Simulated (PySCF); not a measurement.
CH8AlAs, neutral, multiplicity 1. Atoms are numbered in the order given.

```xyz
11

Al     0.7903    -1.3660     0.0000
H      1.6133    -1.2469     1.3687
H      1.6133    -1.2469    -1.3687
C     -0.9472    -2.3058     0.0000
H     -0.7904    -3.3995     0.0000
H     -1.5555    -2.0766    -0.8921
H     -1.5555    -2.0766     0.8921
As    -0.0880     1.0985     0.0000
H     -0.9556     1.5766     1.1346
H     -0.9556     1.5766    -1.1346
H      0.8978     2.2363     0.0000
```

The structure is a stationary point at ωB97X-D3(BJ)/def2-SVP. The structure was generated by enumeration; whether it is a known compound was not checked.

All values below come from HF/def2-TZVP (PySCF).

ESP charges are fitted to the potential on shells at 1.4 to 2.0 van der Waals radii. Atomic charges (e):

| atom | Löwdin | IAO | meta-Löwdin | ESP fit |
|---|---|---|---|---|
| Al1 | -0.14 | 0.66 | 0.46 | ? |
| H2 | -0.14 | -0.28 | -0.21 | ? |
| H3 | -0.14 | -0.28 | -0.21 | ? |
| C4 | -0.52 | -0.78 | -0.62 | -0.65 |
| H5 | 0.12 | 0.13 | 0.10 | 0.12 |
| H6 | 0.12 | 0.12 | 0.09 | 0.10 |
| H7 | 0.12 | 0.12 | 0.09 | 0.10 |
| As8 | 0.63 | 0.45 | 0.38 | 0.15 |
| H9 | -0.02 | -0.05 | -0.02 | ? |
| H10 | -0.02 | -0.05 | -0.02 | ? |
| H11 | -0.02 | -0.04 | -0.02 | ? |

Task: What belongs in the gaps? (An estimate is asked for; the answer gives what the named calculation found.)

Result: 
- Al1, ESP fit: 0.83
- H2, ESP fit: -0.37
- H3, ESP fit: -0.37
- H9, ESP fit: 0.03
- H10, ESP fit: 0.03
- H11, ESP fit: 0.02
